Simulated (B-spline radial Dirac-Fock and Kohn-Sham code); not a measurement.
# EELS cross sections of the Cm O1 (5s) edge

System: the free curium atom in the configuration [Rn] 5f7 6d1 7s2. These are calculated numbers from a radial atomic solver; the model is the first Born approximation with generalised oscillator strengths from a Dirac-Hartree-Slater potential (longitudinal and transverse terms; continuum final states only, so no white lines or fine structure). The edge is taken at 383.0 eV (tabulated value).

Input of the calculation (task.json; shells as n, l, electrons):

```json
{"items": [{
  "Z": 96,
  "q": 0,
  "cfg": [[1, 0, 2], [2, 0, 2], [2, 1, 6], [3, 0, 2], [3, 1, 6], [3, 2, 10], [4, 0, 2], [4, 1, 6], [4, 2, 10], [4, 3, 14], [5, 0, 2], [5, 1, 6], [5, 2, 10], [5, 3, 7], [6, 0, 2], [6, 1, 6], [6, 2, 1], [7, 0, 2]],
  "A": 247,
  "rrms": 5.8153,
  "do": "eels",
  "beams": [[60, 5], [60, 20], [60, 50], [60, 100], [80, 5], [80, 10], [100, 5], [100, 20], [100, 50], [120, 100], [300, 5], [300, 10], [300, 20], [300, 100]],
  "edges": {"O1": 383.0}
}]}
```

Command: `python xray2_run.py task.json out`

Partial cross sections σ(β, Δ) in barn, integrated over a window Δ above the edge and up to the collection semi-angle β, for parallel illumination:

```
E₀ (kV)  β (mrad)  Δ = 25 eV  Δ = 50 eV  Δ = 100 eV  Δ = 200 eV  Δ = 300 eV
     60         5       38.4       69.8         118         178         211
     60        20        134        245         422         661         812
     60        50          ?          ?           ?           ?           ?
     60       100        621       1210        2250        3710        4510
     80         5       41.3       75.5         129         196         235
     80        10       75.9        140         241         378         462
    100         5       42.8       78.4         134         207         250
    100        20        121        222         380         595         732
    100        50        328        619        1080        1650        1940
    120       100        380        744        1400        2410        3020
    300         5       45.5       84.2         147         235         291
    300        10       67.8        125         217         343         426
    300        20        128        237         406         615         738
    300       100        226        442         832        1430        1800
```

Q: Give the row for 60 kV and 50 mrad.

A: 346 b for 25 eV, 639 b for 50 eV, 1090 b for 100 eV, 1620 b for 200 eV, 1920 b for 300 eV.
